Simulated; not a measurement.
Input (SVWN5/def2-TZVP):

Input:
```yaml
crystal:
  periodic: [false, false, false]
  atoms:
    - {symbol: Be, position_ang: [0.00000000, 0.00000000, 0.00000000]}
    - {symbol: Cl, position_ang: [-0.00000000, -0.00000000, -1.80410498]}
    - {symbol: Cl, position_ang: [0.00000000, 0.00000000, 1.80410498]}
basis:
  gaussian:
    orbitals: def2-TZVP
hamiltonian:
  xc: {name: SVWN5}
relax: {f_tol: 0.003, max_steps: 100}
```

End of the output:

```
relax step   1: F+E_penalty+E_count = -25364.93355601 eV  Δ(F+E_penalty+E_count) = +0.000e0 eV  max|allowed force component| = 1.980e-1 eV/Å  Δτ_max = 0.0000 Å  (23 SCF iters, accepted)
these checks for a lower state are left out or cut short: starts, cluster_reference, orbital_swaps, neighbouring_geometries, increment
integrals: 0.02 GiB planned
653 factors; their error is unknown
mean field: 0.18 GiB planned
mean field evaluation 16: about -25364.9350 eV, gradient 2.1e-2 eV
mean field -25364.93496732 eV, -932.1441670787 hartree, gradient 5.6e-6 eV, S^2 0.000000; 0 other end points of the search recorded, 0 dependent functions left out
the calculation of the forces begins
reference -25364.93499938 eV, -932.1441682568 hartree; 19, 19 occupied and 74, 74 virtual orbitals, 653 factors
relax step   2: F+E_penalty+E_count = -25364.93496732 eV  Δ(F+E_penalty+E_count) = -1.411e-3 eV  max|allowed force component| = 1.085e-1 eV/Å  Δτ_max = 0.0046 Å  (24 SCF iters, accepted)
these checks for a lower state are left out or cut short: starts, cluster_reference, orbital_swaps, neighbouring_geometries, increment
integrals: 0.02 GiB planned
653 factors; their error is unknown
mean field: 0.18 GiB planned
mean field -25364.93556153 eV, -932.1441889154 hartree, gradient 5.5e-6 eV, S^2 0.000000; 0 other end points of the search recorded, 0 dependent functions left out
the calculation of the forces begins
reference -25364.93559356 eV, -932.1441900926 hartree; 19, 19 occupied and 74, 74 virtual orbitals, 653 factors
relax step   3: F+E_penalty+E_count = -25364.93556153 eV  Δ(F+E_penalty+E_count) = -5.942e-4 eV  max|allowed force component| = 1.502e-3 eV/Å  Δτ_max = 0.0055 Å  (24 SCF iters, accepted)
integrals: 0.02 GiB planned
653 factors; their error is unknown
mean field: 0.18 GiB planned
mean field evaluation 32: about -25364.9392 eV, gradient 3.4e-2 eV
mean field -25364.93556153 eV, -932.1441889154 hartree, gradient 2.4e-5 eV, S^2 0.000000; 1 other end points of the search recorded, 0 dependent functions left out
the calculation of the forces begins
reference -25364.93559356 eV, -932.1441900926 hartree; 19, 19 occupied and 74, 74 virtual orbitals, 653 factors
Total energy: -25364.93559356 eV, -932.1441900926 hartree
Atom 0 at     0.000000    -0.000000     0.000000 Å, force     0.000000     0.000000    -0.000000 eV/Å
Atom 1 at    -0.000000     0.000000    -1.793976 Å, force    -0.000000    -0.000000    -0.001502 eV/Å
Atom 2 at    -0.000000     0.000000     1.793976 Å, force    -0.000000    -0.000000     0.001502 eV/Å
Dipole moment:     0.000000     0.000000    -0.000000 e Å
```
